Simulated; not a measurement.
```yaml
crystal:
  periodic: [false, false, false]
  atoms:
    - {symbol: In, position_ang: [-1.035216, 1.423201, 0.529192]}
    - {symbol: C, position_ang: [-1.391028, 1.302881, 2.931425]}
    - {symbol: C, position_ang: [-1.603849, 2.799074, -1.392928]}
    - {symbol: C, position_ang: [-1.551912, -1.025933, -0.296763]}
    - {symbol: C, position_ang: [-2.716810, -1.755691, -0.504742]}
    - {symbol: In, position_ang: [1.036902, -1.425284, -0.529339]}
    - {symbol: C, position_ang: [1.582275, -2.791363, 1.407441]}
    - {symbol: C, position_ang: [1.426790, -1.337405, -2.928105]}
    - {symbol: C, position_ang: [1.555208, 1.028226, 0.272111]}
    - {symbol: C, position_ang: [2.694103, 1.798484, 0.478132]}
    - {symbol: H, position_ang: [-0.848997, 0.271715, 3.353842]}
    - {symbol: H, position_ang: [-0.885612, 2.289204, 3.487160]}
    - {symbol: H, position_ang: [-2.603872, 1.262413, 3.185358]}
    - {symbol: H, position_ang: [-1.191160, 3.956787, -1.230105]}
    - {symbol: H, position_ang: [-1.065510, 2.308715, -2.395521]}
    - {symbol: H, position_ang: [-2.832889, 2.817916, -1.554972]}
    - {symbol: H, position_ang: [-3.734831, -2.392416, -0.686913]}
    - {symbol: H, position_ang: [1.104528, -2.249690, 2.414360]}
    - {symbol: H, position_ang: [2.811933, -2.883825, 1.536006]}
    - {symbol: H, position_ang: [1.094652, -3.924235, 1.280855]}
    - {symbol: H, position_ang: [2.641084, -1.243359, -3.160175]}
    - {symbol: H, position_ang: [0.844363, -0.342501, -3.382412]}
    - {symbol: H, position_ang: [0.980850, -2.358113, -3.472589]}
    - {symbol: H, position_ang: [3.689007, 2.471212, 0.658671]}
basis:
  gaussian: {orbitals: STO-3G}
total_charge: 1
magnetization: {spin_polarized: true, initial_magnetization: 1}
hamiltonian: {xc: {name: wB97M-V}}
scf: {omitted_lower_state_checks: [starts]}
```

```sh
$ dft run in.yaml --threads 2 --pin off --events-out ev --progress --plain --max-ram 22528MiB --backend cuda --devices 0, --max-vram 18GiB
```

Shortened log:

```
Functional definition: wB97M-V
1464 factors; integrals over basis functions are off by at most 1.4e-4 eV
412 factors; integrals over basis functions are off by at most 1.6e-6 eV
mean field evaluation 1: about -317791.0004 eV, gradient 1.6e1 eV
mean field evaluation 2: about -317790.8210 eV, gradient 2.3e1 eV
mean field evaluation 4: about -317793.5386 eV, gradient 1.4e0 eV
mean field evaluation 8: about -317793.0823 eV, gradient 1.7e-1 eV
mean field evaluation 16: about -317793.0859 eV, gradient 7.1e-3 eV
mean field evaluation 32: about -317793.0859 eV, gradient 7.2e-4 eV
mean field -317793.18410033 eV, -11678.6841077302 hartree, gradient 8.7e-6 eV, S^2 0.798466; 0 other end points of the search recorded, 0 dependent functions left out
reference -317793.18415907 eV, -11678.6841098889 hartree; 80, 79 occupied and 28, 29 virtual orbitals, 1464 factors
Total energy: -317793.18415907 eV, -11678.6841098889 hartree
Checks for a lower state left out: starts
```

Hardware: 2 threads of AMD EPYC 7R13 on a shared host and a share (18 GiB) of an NVIDIA H100 80GB HBM3. Wall time 12 s, peak host memory 1.2 GiB.
